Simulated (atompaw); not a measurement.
## How hard is this arsenic PAW (atompaw) potential?

```
Element                 : arsenic (As)
Generator               : atompaw 4.2.0.5
Type                    : PAW
Functional              : PBE
Relativity              : scalar-relativistic
Frozen core             : [Ar]
Valence charge          : 15
Reference configuration : 3d10 4s2 4p3
Partial waves           : 4s (bound): rc 1.85 bohr; 4s channel at 0.15 Ry: rc 1.85 bohr; 4p (bound): rc 1.60 bohr; 4p channel at 0.3 Ry: rc 1.85 bohr; 3d (bound): rc 1.05 bohr; 3d channel at -0.9 Ry: rc 1.05 bohr
Local potential         : troulliermartins scheme with l = 3 at 0 Ry, radius 1.75 bohr
Core correction         : smooth core density matched at 1.20 bohr
Augmentation charge     : gaussian compensation charge, radius 1.35 bohr; PAW radius 1.85 bohr; waves and projectors: custom polynom gramschmidtortho
```

The pseudo-atom Hamiltonian at the reference potential is diagonalised in spherical Bessel functions j_l(qr) that vanish at 20 bohr, with q² up to the cutoff. All-electron valence levels (Ry): 4s -1.0653, 4p -0.3818, 3d -2.9874.

**Question.** How do the lowest levels (Ry) of each channel move with the cutoff, and are there ghosts?

**Answer.**

```tsv
cutoff (Ry)	s #1	s #2	s #3	p #1	p #2	d #1	d #2	f #1	Σ f·Δε (mRy)
8	-1.0629	-0.0345	0.0678	-0.3789	0.0258	0.0586	0.1305	0.1125	30473.7
15	-1.0650	-0.0347	0.0677	-0.3796	0.0258	0.0566	0.1216	0.1125	30446.5
21	-45.8901	-1.0650	-0.0347	-0.3807	0.0258	0.0463	0.0957	0.1125	30341.0
35	-300.6301	-1.0653	-0.0347	-0.3817	0.0257	-1.1809	0.0619	0.1125	18065.2
50	-500.4844	-1.0653	-0.0347	-0.3818	0.0257	-2.6370	0.0608	0.1125	3503.7
60	-1241.3574	-1.0653	-0.0347	-0.3818	0.0257	-2.8670	0.0607	0.1125	1203.3
90	-4506.5921	-1.0653	-0.0347	-0.3818	0.0257	-2.9816	0.0606	0.1125	57.9
120	-8538.4129	-1.0653	-0.0347	-0.3818	0.0257	-2.9834	0.0606	0.1125	40.1
180	-11223.4633	-1.0653	-0.0347	-0.3818	0.0257	-2.9870	0.0606	0.1125	3.5
230	-12310.4704	-1.0653	-0.0347	-0.3818	0.0257	-2.9872	0.0606	0.1125	1.3
350	-12961.2258	-1.0653	-0.0347	-0.3818	0.0257	-2.9874	0.0606	0.1125	0.0
400	-13034.2442	-1.0653	-0.0347	-0.3818	0.0257	-2.9874	0.0606	0.1125	0.0
```

Result: ghost state, extra bound levels that the all-electron valence spectrum of the same l lacks: s at -177339.9 eV (a true bound ghost makes a file unfit for plane-wave use); 10 mRy is reached at 160 Ry and 1 mRy at 260 Ry.

Run time: the atompaw run behind this took 7.8 s on one thread (processor not recorded).
